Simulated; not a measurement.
Geometry (Å), basis def2-TZVP:
```xyz
14

C     -2.00691    -0.13730    -0.05388
C     -0.60959     0.45517    -0.18733
C      0.45321    -0.54841     0.24973
C      1.82570    -0.12209     0.15312
O      2.11398     1.02816    -0.27409
H     -2.12078    -1.01661    -0.68224
H     -2.74796     0.59306    -0.36262
H     -2.21806    -0.41473     0.97541
H     -0.53195     1.35604     0.42347
H     -0.43102     0.74590    -1.22380
H      0.27758    -0.88722     1.28484
H      0.35695    -1.49586    -0.30748
H      2.61092    -0.82035     0.45864
H      3.05485     1.29079    -0.33124
```

Output of a run of the program:

```
WARN dft: RAYON_NUM_THREADS=12 ignored (pool sized by the plan → 12); use --threads N
Functional definition: B3LYP
integrals: 0.12 GiB planned
1267 factors; their error is unknown
0.30 GiB of the device are held for the grids
1.01 GiB of device memory are held for the factors and their scratch space
mean field: 0.98 GiB planned
mean field evaluation 1: about -6317.2486 eV, gradient 9.6e1 eV
mean field evaluation 2: about -6295.8517 eV, gradient 1.3e2 eV
mean field evaluation 4: about -6336.3740 eV, gradient 1.3e1 eV
mean field evaluation 8: about -6336.6375 eV, gradient 6.2e-1 eV
mean field evaluation 16: about -6336.6380 eV, gradient 5.8e-5 eV
mean field -6336.63800713 eV, -232.8671516343 hartree, gradient 1.3e-5 eV, S^2 0.000000; 0 other end points of the search recorded, 0 dependent functions left out
the calculation of the forces begins
reference -6336.63826610 eV, -232.8671611515 hartree; 20, 20 occupied and 189, 189 virtual orbitals, 1267 factors
relax step   1: F+E_penalty+E_count = -6337.06184731 eV  Δ(F+E_penalty+E_count) = +0.000e0 eV  max|allowed force component| = 6.122e-1 eV/Å  Δτ_max = 0.0000 Å  (30 SCF iters, accepted)
these checks for a lower state are left out or cut short: starts, cluster_reference, orbital_swaps, neighbouring_geometries, increment
integrals: 0.12 GiB planned
1267 factors; their error is unknown
0.29 GiB of the device are held for the grids
1.01 GiB of device memory are held for the factors and their scratch space
mean field: 0.98 GiB planned
mean field -6336.66934859 eV, -232.8683034119 hartree, gradient 1.9e-5 eV, S^2 0.000000; 0 other end points of the search recorded, 0 dependent functions left out
the calculation of the forces begins
reference -6336.66960828 eV, -232.8683129555 hartree; 20, 20 occupied and 189, 189 virtual orbitals, 1267 factors
relax step   2: F+E_penalty+E_count = -6337.09106354 eV  Δ(F+E_penalty+E_count) = -2.922e-2 eV  max|allowed force component| = 3.535e-1 eV/Å  Δτ_max = 0.0408 Å  (32 SCF iters, accepted)
these checks for a lower state are left out or cut short: starts, cluster_reference, orbital_swaps, neighbouring_geometries, increment
integrals: 0.12 GiB planned
1267 factors; their error is unknown
0.30 GiB of the device are held for the grids
1.01 GiB of device memory are held for the factors and their scratch space
mean field: 0.98 GiB planned
mean field evaluation 32: about -6336.6773 eV, gradient 1.9e-5 eV
mean field -6336.67732048 eV, -232.8685963735 hartree, gradient 1.9e-5 eV, S^2 0.000000; 0 other end points of the search recorded, 0 dependent functions left out
the calculation of the forces begins
reference -6336.67758000 eV, -232.8686059108 hartree; 20, 20 occupied and 189, 189 virtual orbitals, 1267 factors
relax step   3: F+E_penalty+E_count = -6337.09869280 eV  Δ(F+E_penalty+E_count) = -7.629e-3 eV  max|allowed force component| = 1.561e-1 eV/Å  Δτ_max = 0.0355 Å  (32 SCF iters, accepted)
these checks for a lower state are left out or cut short: starts, cluster_reference, orbital_swaps, neighbouring_geometries, increment
integrals: 0.12 GiB planned
1267 factors; their error is unknown
0.30 GiB of the device are held for the grids
1.01 GiB of device memory are held for the factors and their scratch space
mean field: 0.98 GiB planned
mean field -6336.67851254 eV, -232.8686401808 hartree, gradient 1.9e-5 eV, S^2 0.000000; 0 other end points of the search recorded, 0 dependent functions left out
the calculation of the forces begins
reference -6336.67877234 eV, -232.8686497285 hartree; 20, 20 occupied and 189, 189 virtual orbitals, 1267 factors
relax step   4: F+E_penalty+E_count = -6337.09948471 eV  Δ(F+E_penalty+E_count) = -7.919e-4 eV  max|allowed force component| = 3.773e-2 eV/Å  Δτ_max = 0.0120 Å  (33 SCF iters, accepted)
these checks for a lower state are left out or cut short: starts, cluster_reference, orbital_swaps, neighbouring_geometries, increment
integrals: 0.12 GiB planned
1267 factors; their error is unknown
0.29 GiB of the device are held for the grids
1.01 GiB of device memory are held for the factors and their scratch space
mean field: 0.98 GiB planned
mean field -6336.67820752 eV, -232.8686289717 hartree, gradient 1.9e-5 eV, S^2 0.000000; 0 other end points of the search recorded, 0 dependent functions left out
the calculation of the forces begins
reference -6336.67846701 eV, -232.8686385076 hartree; 20, 20 occupied and 189, 189 virtual orbitals, 1267 factors
relax step   5: F+E_penalty+E_count = -6337.09959912 eV  Δ(F+E_penalty+E_count) = -1.144e-4 eV  max|allowed force component| = 4.958e-2 eV/Å  Δτ_max = 0.0071 Å  (33 SCF iters, accepted)
these checks for a lower state are left out or cut short: starts, cluster_reference, orbital_swaps, neighbouring_geometries, increment
integrals: 0.12 GiB planned
1267 factors; their error is unknown
0.29 GiB of the device are held for the grids
1.01 GiB of device memory are held for the factors and their scratch space
mean field: 0.98 GiB planned
mean field -6336.67840665 eV, -232.8686362894 hartree, gradient 1.9e-5 eV, S^2 0.000000; 0 other end points of the search recorded, 0 dependent functions left out
the calculation of the forces begins
reference -6336.67866622 eV, -232.8686458286 hartree; 20, 20 occupied and 189, 189 virtual orbitals, 1267 factors
relax step   6: F+E_penalty+E_count = -6337.09976614 eV  Δ(F+E_penalty+E_count) = -1.670e-4 eV  max|allowed force component| = 2.241e-2 eV/Å  Δτ_max = 0.0050 Å  (32 SCF iters, accepted)
these checks for a lower state are left out or cut short: starts, cluster_reference, orbital_swaps, neighbouring_geometries, increment
integrals: 0.12 GiB planned
1267 factors; their error is unknown
0.30 GiB of the device are held for the grids
1.01 GiB of device memory are held for the factors and their scratch space
mean field: 0.98 GiB planned
mean field -6336.67842749 eV, -232.8686370553 hartree, gradient 1.9e-5 eV, S^2 0.000000; 0 other end points of the search recorded, 0 dependent functions left out
the calculation of the forces begins
reference -6336.67868707 eV, -232.8686465946 hartree; 20, 20 occupied and 189, 189 virtual orbitals, 1267 factors
relax step   7: F+E_penalty+E_count = -6337.09977358 eV  Δ(F+E_penalty+E_count) = -7.445e-6 eV  max|allowed force component| = 2.544e-3 eV/Å  Δτ_max = 0.0015 Å  (33 SCF iters, accepted)
these checks for a lower state are left out or cut short: starts, cluster_reference, orbital_swaps, neighbouring_geometries, increment
integrals: 0.12 GiB planned
1267 factors; their error is unknown
0.30 GiB of the device are held for the grids
1.01 GiB of device memory are held for the factors and their scratch space
mean field: 0.98 GiB planned
mean field evaluation 64: about -6336.6784 eV, gradient 4.3e-4 eV
mean field -6336.67843196 eV, -232.8686372197 hartree, gradient 1.9e-5 eV, S^2 0.000000; 0 other end points of the search recorded, 0 dependent functions left out
the calculation of the forces begins
reference -6336.67869154 eV, -232.8686467591 hartree; 20, 20 occupied and 189, 189 virtual orbitals, 1267 factors
relax step   8: F+E_penalty+E_count = -6337.09977077 eV  Δ(F+E_penalty+E_count) = +2.812e-6 eV  max|allowed force component| = 9.600e-3 eV/Å  Δτ_max = 0.0010 Å  (32 SCF iters, rejected (line search))
these checks for a lower state are left out or cut short: starts, cluster_reference, orbital_swaps, neighbouring_geometries, increment
integrals: 0.12 GiB planned
1267 factors; their error is unknown
0.30 GiB of the device are held for the grids
1.01 GiB of device memory are held for the factors and their scratch space
mean field: 0.98 GiB planned
mean field -6336.67843197 eV, -232.8686372198 hartree, gradient 1.9e-5 eV, S^2 0.000000; 0 other end points of the search recorded, 0 dependent functions left out
the calculation of the forces begins
reference -6336.67869154 eV, -232.8686467592 hartree; 20, 20 occupied and 189, 189 virtual orbitals, 1267 factors
relax step   9: F+E_penalty+E_count = -6337.09977444 eV  Δ(F+E_penalty+E_count) = -8.591e-7 eV  max|allowed force component| = 5.644e-4 eV/Å  Δτ_max = 0.0005 Å  (33 SCF iters, accepted)
integrals: 0.12 GiB planned
1267 factors; their error is unknown
0.30 GiB of the device are held for the grids
1.01 GiB of device memory are held for the factors and their scratch space
mean field: 0.98 GiB planned
mean field evaluation 96: about -6336.6784 eV, gradient 1.8e-4 eV
mean field -6336.67843197 eV, -232.8686372198 hartree, gradient 1.9e-5 eV, S^2 0.000000; 1 other end points of the search recorded, 0 dependent functions left out
the calculation of the forces begins
reference -6336.67869154 eV, -232.8686467592 hartree; 20, 20 occupied and 189, 189 virtual orbitals, 1267 factors
Total energy: -6337.10003402 eV, -232.8841308095 hartree
Atom 0 at    -2.027724    -0.138891    -0.048746 Å, force    -0.000032     0.000069     0.000040 eV/Å
Atom 1 at    -0.632208     0.460981    -0.197329 Å, force    -0.000263    -0.000292    -0.000007 eV/Å
Atom 2 at     0.444423    -0.529387     0.233784 Å, force     0.000093     0.000518    -0.000189 eV/Å
Atom 3 at     1.826013    -0.119433     0.153047 Å, force     0.000352    -0.000416     0.000038 eV/Å
Atom 4 at     2.136013     1.035043    -0.266355 Å, force    -0.000564     0.000353    -0.000036 eV/Å
Atom 5 at    -2.145623    -1.031208    -0.666016 Å, force    -0.000003     0.000075     0.000128 eV/Å
Atom 6 at    -2.780953     0.582587    -0.360705 Å, force     0.000133    -0.000103     0.000009 eV/Å
Atom 7 at    -2.236300    -0.410939     0.987413 Å, force     0.000122     0.000062     0.000058 eV/Å
Atom 8 at    -0.543892     1.368258     0.403927 Å, force    -0.000064     0.000394     0.000091 eV/Å
Atom 9 at    -0.453929     0.753039    -1.234329 Å, force    -0.000267     0.000035    -0.000403 eV/Å
Atom 10 at     0.315344    -0.886163     1.273515 Å, force    -0.000119    -0.000242    -0.000038 eV/Å
Atom 11 at     0.400825    -1.486665    -0.320117 Å, force     0.000006    -0.000269    -0.000032 eV/Å
Atom 12 at     2.630086    -0.795693     0.451384 Å, force     0.000210    -0.000179     0.000166 eV/Å
Atom 13 at     3.094827     1.225013    -0.286928 Å, force     0.000397    -0.000002     0.000173 eV/Å
Dipole moment:     1.272134    -0.170580     0.132808 e Å
```

**Question.** Write an input that produces this run.

**Answer.** One answer among several that fit: 
Input:
```yaml
crystal:
  periodic: [false, false, false]
  atoms:
    - {symbol: C, position_ang: [-2.00691344, -0.13730271, -0.05388080]}
    - {symbol: C, position_ang: [-0.60958851, 0.45517490, -0.18732959]}
    - {symbol: C, position_ang: [0.45320853, -0.54840739, 0.24972971]}
    - {symbol: C, position_ang: [1.82570126, -0.12209467, 0.15312492]}
    - {symbol: O, position_ang: [2.11398212, 1.02816037, -0.27409320]}
    - {symbol: H, position_ang: [-2.12078474, -1.01661099, -0.68223866]}
    - {symbol: H, position_ang: [-2.74796206, 0.59306478, -0.36261587]}
    - {symbol: H, position_ang: [-2.21806002, -0.41473275, 0.97541350]}
    - {symbol: H, position_ang: [-0.53195230, 1.35603912, 0.42347377]}
    - {symbol: H, position_ang: [-0.43102368, 0.74589702, -1.22380482]}
    - {symbol: H, position_ang: [0.27757959, -0.88721610, 1.28484207]}
    - {symbol: H, position_ang: [0.35694529, -1.49586452, -0.30748359]}
    - {symbol: H, position_ang: [2.61091729, -0.82035036, 0.45864330]}
    - {symbol: H, position_ang: [3.05485172, 1.29078679, -0.33123722]}
basis:
  gaussian:
    orbitals: def2-TZVP
hamiltonian:
  xc: b3lyp
  dispersion: d3bj
total_charge: 1
relax: {f_tol: 0.002, max_steps: 150}
```
